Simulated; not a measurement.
**Ligand exchange: C3H7Br + CuF → C3H7F + CuBr**

Species: C3H7Br (2-bromopropane) `CC(C)Br`, singlet; CuF (fluorocopper), singlet; C3H7F (2-fluoropropane) `CC(C)F`, singlet; CuBr (copper(i) bromide), singlet. The partners trade Br for F: C–Br and Cu–F bonds give way to C–F and Cu–Br.

Shapes, held fixed at every level: PBE0-D4/def2-TZVP. Programs: an electronic-structure code. The zero-point and thermal change to 298 K, harmonic and unscaled (PBE0-D4/def2-TZVP), is +2.5 kJ/mol.

```tsv
level	kind	ΔH(298 K) (kJ/mol)	core time (sum over the molecules)
HF/def2-SVP	Hartree–Fock	-161.1	–
HF/def2-TZVPP	Hartree–Fock	-142.3	–
PBE-D4/def2-TZVPP	GGA	-93.6	19 s
r2SCAN-D4/def2-TZVPP	meta-GGA	-103.4	38 s
B3LYP-D4/def2-TZVPP	global hybrid	-102.4	32 s
PBE0-D4/def2-TZVPP	global hybrid	-109.7	22 s
wB97M-V/def2-TZVPP	range-separated hybrid	-106.7	81 s
```

wB97M-V/def2-TZVPP gives ΔH(298 K) = -106.7 kJ/mol; the levels span -161.1 to -93.6. The median of the levels is -106.7. No measured value is set beside it here. Relativity is left out for Br, Cu. Core time is wall time times threads, on shared x86 and Arm servers, and rough.

Time and hardware: 32 timed runs behind this (inputs of 2 to 11 atoms) needed 0.4 s to 3.1 min of wall time each (median 3.2 s), on 2 to 4 threads of various AMD EPYC and Arm Neoverse processors (where recorded). Some hosts were shared, and the program was a development build.
